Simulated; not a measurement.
Calculated with an electronic-structure code (gas phase, PBE0-D4/def2-TZVP geometries, no zero-point term in ΔE). CCSD(T)/CBS is the MP2 limit (def2-TZVPP, def2-QZVPP) plus CCSD(T) − MP2 in def2-TZVPP, frozen cores. DFT in def2-TZVPP. Each species was taken in one conformer, which may not be the lowest.

`CC(C)(C)S` + `N[SiH](N)S` → `CN[SiH](N)S` + `CC(C)S`  (substitution at a C–C bond)

CCSD(T)/CBS gives +0.53 eV.

(1) Another level gave +0.41 eV. Which?
A. PBE/def2-TZVPP
B. ωB97X-V/def2-TZVPP
C. SCS-MP2/def2-TZVPP
D. MP2/def2-TZVPP

Largest T1 diagnostic among the species: 0.010.

## Answers

(1) A. PBE 0.41, ωB97X-V 0.46, SCS-MP2/def2-TZVPP 0.52, MP2/def2-TZVPP 0.57 eV.

In def2-TZVPP, CCSD(T) changes the Hartree–Fock value by +0.14 eV (the triples alone add +0.02 eV) and MP2 changes it by +0.20 eV. The D4 term adds +0.05 eV with B3LYP and +0.03 eV with PBE0; it sums over pairs of atoms, weighted by their polarisabilities, and B3LYP, whose exchange is more repulsive, gets the larger term.

B3LYP here is the variant with VWN-RPA as its local correlation; programs differ in this.

CCSD(T)/CBS has its own doubt, a few kJ/mol and more with outer-core shells, so smaller differences from it don't rank the levels.

Wall times of runs on species here (10 to 15 atoms): PBE0-D4/def2-TZVPP single point (4 runs), 1.8 to 4.7 s each; PBE0-D4/def2-TZVP vibrational analysis (3 runs), 93 s to 5.1 min each. They ran on 2 to 4 threads of Arm Neoverse V1 or Intel Xeon (where recorded). Some hosts were shared, and the program was a development build.
